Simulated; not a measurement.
Reactions of CH$_{3}$ClFGaO (`C[O][Ga]([F])[Cl]`).

Computed with an electronic-structure code on PBE0-D4/def2-TZVP structures; ΔE is electronic, products minus reactants. CBS: MP2 limit from def2 TZ/QZ plus the TZ coupled-cluster correction, frozen cores. This one scheme is used for every species, atoms too. For atomizations the MP2-based limit and the directly extrapolated one differ by several kJ/mol either way, and by 10 to 25 for some Ge, Se and Sn compounds, so smaller differences from it don't rank the levels. DFT in def2-TZVPP. No spin–orbit coupling; open shells (•) take unrestricted orbitals. Spin–orbit coupling would lower the free atoms: a little for C, Cl, F, O; clearly for Ga. For Ga outer-core shells are correlated without core-valence functions, so the limit isn't a true one: a few kJ/mol of doubt a bond, and 10 to 20 or more in all where bonds break to atoms. Scalar relativity is left out up to krypton. One conformer a species, not always the lowest.

```
                                                    reaction  CCSD(T)/CBS(def2) (kJ/mol)
      `C[O][Ga]([F])[Cl]` + NH₃ → `C[O][Ga]([NH2])[F]` + HCl                          67
`C[O][Ga]([F])[Cl]` + `[GaH3]` → `C[O][Ga]([F])[GaH2]` + HCl                          47
       `C[O][Ga]([F])[Cl]` + H₂O → `C[O][Ga]([OH])[F]` + HCl                          58
     `C[O][Ga]([F])[Cl]` + CH₄ → `C[O][Ga]([CH3])[Cl]` + H–F                           ?
       `C[O][Ga]([F])[Cl]` → C• + Cl• + F• + Ga• + 3 H• + O•                        2857
      `C[O][Ga]([F])[Cl]` + CH₄ → `C[O][Ga]([CH3])[F]` + HCl                           ?
                  `C[O][Ga]([F])[Cl]` → Cl• + `C[O][Ga][F]`•                         439
      `C[O][Ga]([F])[Cl]` + H–F → `[F][Ga]([F])[Cl]` + CH₃OH                         -14
        `C[O][Ga]([F])[Cl]` → `[CH3]`• + `[O][Ga]([F])[Cl]`•                           ?
     `C[O][Ga]([F])[Cl]` + NH₃ → `C[O][Ga]([NH2])[Cl]` + H–F                          27
```

Fill in the missing values. (Best estimate.)

The calculation gave: `C[O][Ga]([F])[Cl]` + CH₄ → `C[O][Ga]([CH3])[Cl]` + H–F: +72.9 kJ/mol; `C[O][Ga]([F])[Cl]` + CH₄ → `C[O][Ga]([CH3])[F]` + HCl: +108.6 kJ/mol; `C[O][Ga]([F])[Cl]` → `[CH3]`• + `[O][Ga]([F])[Cl]`•: +421.7 kJ/mol.

Largest T1 diagnostic: 0.017, for `C[O][Ga][F]`•.

Wall times of runs on species here (2 to 11 atoms): PBE0-D4/def2-TZVPP single point (18 runs), 0.15 to 13 s each on 2 to 4 threads; CCSD(T)/def2-TZVPP single point (18 runs), 0.25 s to 3 min each on 2 to 4 threads, plus one NVIDIA H100 GPU for 7 of the runs; PBE0-D4/def2-TZVP relaxation (18 runs), 0.65 s to 2.6 min each on 2 to 4 threads, plus one NVIDIA H100 GPU for 4 of the runs; PBE0-D4/def2-TZVP vibrational analysis (16 runs), 0.8 s to 4.4 min each on 2 to 4 threads, plus one NVIDIA H100 GPU for 2 of the runs. They ran on various AMD EPYC, Arm Neoverse and Intel Xeon processors (where recorded). Some hosts and some GPUs were shared, so the times are rough. The program was a development build.
